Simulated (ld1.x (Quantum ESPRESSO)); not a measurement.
Hf (Z = 72) TM: all-electron and pseudo phase curves

```json
{"Element": "hafnium (Hf)", "Generator": "ld1.x (Quantum ESPRESSO) 7.5", "Type": "norm-conserving Troullier–Martins (Kleinman–Bylander form)", "Functional": "Wu–Cohen", "Relativity": "scalar-relativistic", "Frozen core": "[Xe] 4f14", "Valence charge": "4", "Reference configuration": "5d2 6s1.75 6p0.25", "Partial waves": "6s (bound): rc 2.35 bohr; 6p (bound): rc 3.75 bohr; 5d (bound): rc 2.35 bohr; 5f channel at 0.35 Ry: rc 4.10 bohr", "Local potential": "all-electron potential smoothed inside 3.85 bohr (lloc = -1)", "Core correction": "Bessel-smoothed model core, default radius (core density twice the valence density)"}
```

The phase is arctan(r·u′/u) with u = r·R(r), unwrapped; energies in Ry, scanned from -2 to 5 Ry. A pole is an energy at which the radial function vanishes at the test radius. The pseudo phase is shifted by a multiple of π to meet the all-electron one at the reference energy, and phase errors are pseudo minus all-electron; the curves can meet again beyond the range given. Levels narrower than the energy grid can be missing from the lists of poles. Where the grid stepped over a known ghost or core level, its pole and its step of π were put in at the level’s energy.

Question: For each channel, where are the poles, and over which energies does the pseudopotential scatter like the atom?

Answer:

| channel | radius (bohr) | reference energy (Ry) | poles, all-electron | poles, pseudo | unbroken range about the reference energy with phases within 0.05 rad | phase error 1 Ry above the reference energy (rad) |
| --- | --- | --- | --- | --- | --- | --- |
| s | 4.45 | -0.40 | -0.11, 2.53 | -0.11, 2.04, 3.35 | below 0.9 | -0.004 |
| p | 4.45 | -0.11 | 0.52, 3.38 | 0.49, 2.29, 4.92 | below 1.0 | -0.033 |
| d | 4.45 | -0.22 | -0.14, 1.72, 4.91 | -0.14, 1.91 | below 0.4 | +0.240 |
| f | 4.45 | 0.35 | -1.26, 1.45, 3.77 | 1.47, 4.26 | -1.3 to 2.1 | +0.005 |

Phases in the d channel:

```tsv
E (Ry)	all-electron	pseudo
-2.00	1.409	1.409
-1.52	1.384	1.384
-1.04	1.341	1.341
-0.56	1.219	1.220
-0.08	-1.672	-1.669
0.40	-2.166	-2.117
0.88	-4.213	-4.066
1.36	-4.618	-4.576
1.84	-4.737	-4.700
2.32	-4.835	-4.778
2.80	-5.055	-4.872
3.28	-7.072	-5.144
3.76	-7.678	-7.191
4.24	-7.785	-7.673
4.72	-7.838	-7.774
```

The calculation behind this took 2.7 s on one thread (processor not recorded).
